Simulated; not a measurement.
Results at the PBE0-D4/def2-TZVP geometry: LUMO energy (B3LYP/def2-TZVPP) -1.26 eV; HOMO–LUMO gap (PBE/def2-TZVPP) 3.38 eV; HOMO–LUMO gap (B3LYP/def2-TZVPP) 4.81 eV.

Each molecule was computed in one conformer, which needn't be the lowest.

(1) Which molecule gave them?
A. `OC(O)=CF`
B. `CN[CH2][AlH][NH2]`
C. `C/C=N/C`
D. `SC[B]1[NH][AlH]1`

## Answers

(1) D. The others give `C/C=N/C`: -0.12, 4.72, 6.84; `CN[CH2][AlH][NH2]`: -0.39, 3.83, 5.55; `OC(O)=CF`: 0.55, 5.00, 6.63.

B3LYP here is the variant with VWN-RPA as its local correlation; programs differ in this.

Wall-clock times of runs on species here: PBE0-D4/def2-TZVP vibrational analysis (2 runs), 64 s to 2.5 min each. They ran on 2 threads of Arm Neoverse V1 or Intel Xeon Platinum 8581C. Shared hosts; development build.
